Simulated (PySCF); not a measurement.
A series of related molecules.

All values: PBE0/pcSseg-1 (PySCF) at GFN2-xTB geometries, gas phase, one conformer each.

**Question.** Rank by HOMO energy, highest first.
A. `C[C@H]1N[SiH2][SiH2]C1(F)F`
B. `N1[C@@H](C)C(F)(F)[Si@H]1[SiH3]`
C. `C[C@H](N[SiH2][SiH3])C(F)F`

**Answer.** B (-6.88 eV), A (-7.01 eV), C (-7.16 eV).

**Question.** Rank by the highest IAO charge on any atom, highest value first.
A. `C[C@H](N[SiH3])C(F)F`
B. `C[C@@H](N[SiH2][SiH2][SiH3])C(F)F`
C. `C[C@@H]1N[Si@H]([SiH3])C1(F)F`
D. `C[C@@H](CC(F)F)N[SiH2][SiH3]`
E. `C[SiH2]N[C@@H](C)C(F)F`

**Answer.** E (+0.902 e), A (+0.749 e), C (+0.712 e), B (+0.620 e), D (+0.597 e).

All values together:

```csv
SMILES,change,formula,μ (D),HOMO (eV),LUMO (eV),lowest IAO charge (e),highest IAO charge (e),lowest Hirshfeld charge (e),highest Hirshfeld charge (e)
C[C@H](N[SiH2][SiH3])C(F)F,parent,C3H11F2NSi2,1.26,-7.16,-0.32,-0.670 (N),+0.598 (Si),-0.238 (N),+0.280 (Si)
C[C@@H](CC(F)F)N[SiH2][SiH3],CH2 inserted into a C-C bond,C4H13F2NSi2,2.73,-7.05,-0.43,-0.675 (N),+0.597 (Si),-0.234 (N),+0.281 (Si)
C[C@H]1N[SiH2][SiH2]C1(F)F,ring closed by a new C-Si bond,C3H9F2NSi2,2.54,-7.01,-0.29,-0.675 (N),+0.600 (Si),-0.242 (N),+0.281 (Si)
C[C@H](N[SiH3])C(F)F,terminal Si group replaced by H,C3H9F2NSi,1.54,-7.17,0.40,-0.680 (N),+0.749 (Si),-0.241 (N),+0.351 (Si)
C[C@@H](N[SiH2][SiH2][SiH3])C(F)F,SiH2 inserted into a N-Si bond,C3H13F2NSi3,2.15,-7.09,-0.41,-0.666 (N),+0.620 (Si),-0.239 (N),+0.268 (Si)
C[C@@H]1N[Si@H]([SiH3])C1(F)F,ring closed by a new C-Si bond,C3H9F2NSi2,2.66,-6.88,-0.91,-0.687 (N),+0.712 (Si),-0.251 (N),+0.301 (Si)
C[SiH2]N[C@@H](C)C(F)F,Si replaced by C,C4H11F2NSi,1.85,-7.08,0.82,-0.725 (C),+0.902 (Si),-0.242 (N),+0.375 (Si)
```

Conformers: `[CH3:1][C@H:2]([NH:3][SiH2:4][SiH3:5])[CH:6]([F:7])[F:8]` with C1–C2–N3–Si4 153°, C2–N3–Si4–Si5 -168°, C1–C2–C6–F7 57°; `[CH3:1][C@@H:2]([CH2:3][CH:4]([F:5])[F:6])[NH:7][SiH2:8][SiH3:9]` with C1–C2–C3–C4 -175°, C2–C3–C4–F5 70°, C1–C2–N7–Si8 98°, C2–N7–Si8–Si9 178°; `[CH3:1][C@H:2]1[NH:3][SiH2:4][SiH2:5][C:6]1([F:7])[F:8]` with C1–C2–N3–Si4 79°, C2–N3–Si4–Si5 22°, N3–Si4–Si5–C6 3°, Si4–Si5–C6–F7 -150°; `[CH3:1][C@H:2]([NH:3][SiH3:4])[CH:5]([F:6])[F:7]` with C1–C2–N3–Si4 87°, C1–C2–C5–F6 -63°; `[CH3:1][C@@H:2]([NH:3][SiH2:4][SiH2:5][SiH3:6])[CH:7]([F:8])[F:9]` with C1–C2–N3–Si4 -159°, C2–N3–Si4–Si5 45°, N3–Si4–Si5–Si6 161°, C1–C2–C7–F8 56°; `[CH3:1][SiH2:2][NH:3][C@@H:4]([CH3:5])[CH:6]([F:7])[F:8]` with C1–Si2–N3–C4 177°, Si2–N3–C4–C5 86°, N3–C4–C6–F7 -71°.

**Question.** Give the shifts from the parent, `C[C@H](N[SiH2][SiH3])C(F)F`.

**Answer.** 
```csv
SMILES,change in μ (D),change in HOMO (eV),change in LUMO (eV)
C[C@@H](CC(F)F)N[SiH2][SiH3],+1.47,+0.11,-0.11
C[C@H]1N[SiH2][SiH2]C1(F)F,+1.28,+0.15,+0.03
C[C@H](N[SiH3])C(F)F,+0.28,-0.01,+0.72
C[C@@H](N[SiH2][SiH2][SiH3])C(F)F,+0.89,+0.07,-0.09
C[C@@H]1N[Si@H]([SiH3])C1(F)F,+1.40,+0.28,-0.59
C[SiH2]N[C@@H](C)C(F)F,+0.59,+0.08,+1.14
```

Run times: 7 timed runs behind this (PBE0/pcSseg-1 NMR shielding; inputs of 16 to 22 atoms) took 43 s to 2.1 min of wall time each (median 60 s), on one thread of Arm Neoverse N1. The hosts were shared, so the times are rough.
